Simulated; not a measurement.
Values are calculated unless marked as measured or tabulated.
Problem. Species: Bh IV. Configuration: [Rn] 5f14 6d1 7p3 (not the ground configuration). Code: a radial shooting solver on a logarithmic mesh with Libxc functionals. Model: Dirac Kohn-Sham, PBE, spin-unpolarised, spherical densities, point nucleus; open shells are shared between the two j in proportion to 2j + 1. Some entries of the table are withheld. Estimate them.

| orbital | occ. | eigenvalue (hartree) | <r^2> (bohr^2) | r(max) (bohr) |
|---|---|---|---|---|
| 1s1/2 | 2 | -6255.010 | 0.0001634 | 0.005883 |
| 2s1/2 | 2 | -1244.327 | 0.002345 | 0.03761 |
| 2p1/2 | 2 | -1203.854 | (1) | 0.02535 |
| 2p3/2 | 4 | -894.4064 | (2) | 0.03652 |
| 3s1/2 | 2 | -329.7482 | 0.01541 | 0.1077 |
| 3p1/2 | 2 | -311.7187 | 0.01362 | 0.09868 |
| 3p3/2 | 4 | -237.6452 | 0.01962 | 0.1205 |
| 3d3/2 | 4 | -211.5957 | 0.01444 | 0.09143 |
| 3d5/2 | 6 | -198.2868 | 0.01597 | 0.09686 |
| 4s1/2 | 2 | -92.55760 | (3) | 0.2386 |
| 4p1/2 | 2 | -84.16566 | (4) | 0.2337 |
| 4p3/2 | 4 | -63.45731 | (5) | 0.2740 |
| 4d3/2 | 4 | -50.96954 | 0.08907 | 0.2601 |
| 4d5/2 | 6 | -47.48472 | 0.09625 | 0.2707 |
| 4f5/2 | 6 | -31.05041 | 0.08409 | (6) |
| 4f7/2 | 8 | -30.04595 | 0.08729 | (7) |
| 5s1/2 | 2 | -23.82062 | 0.2754 | 0.4791 |
| 5p1/2 | 2 | -20.23983 | 0.2899 | 0.4865 |
| 5p3/2 | 4 | -14.54972 | 0.3936 | 0.5641 |
| 5d3/2 | 4 | -9.49913 | 0.4569 | 0.5884 |
| 5d5/2 | 6 | -8.67902 | 0.4961 | 0.6113 |
| 6s1/2 | 2 | -5.07441 | 1.217 | 0.9742 |
| 6p1/2 | 2 | -3.89122 | 1.431 | 1.036 |
| 5f5/2 | 6 | -2.88946 | 0.7807 | 0.6804 |
| 6p3/2 | 4 | -2.82170 | 2.054 | 1.232 |
| 5f7/2 | 8 | -2.73814 | 0.8213 | 0.6945 |
| 6d3/2 | 0.4 | -1.49357 | (8) | 1.496 |
| 6d5/2 | 0.6 | -1.39908 | (9) | 1.569 |
| 7p1/2 | 1 | -1.06639 | 7.882 | 2.460 |
| 7p3/2 | 2 | -0.88258 | 10.59 | 2.888 |

Solution. 
(1) 2p1/2 <r^2> (bohr^2): 0.001551
(2) 2p3/2 <r^2> (bohr^2): 0.002705
(3) 4s1/2 <r^2> (bohr^2): 0.06965
(4) 4p1/2 <r^2> (bohr^2): 0.06829
(5) 4p3/2 <r^2> (bohr^2): 0.09296
(6) 4f5/2 r(max) (bohr): 0.2230
(7) 4f7/2 r(max) (bohr): 0.2275
(8) 6d3/2 <r^2> (bohr^2): 3.401
(9) 6d5/2 <r^2> (bohr^2): 3.747

The calculation behind this needed 0.26 s (wall time) on one thread (processor not recorded).
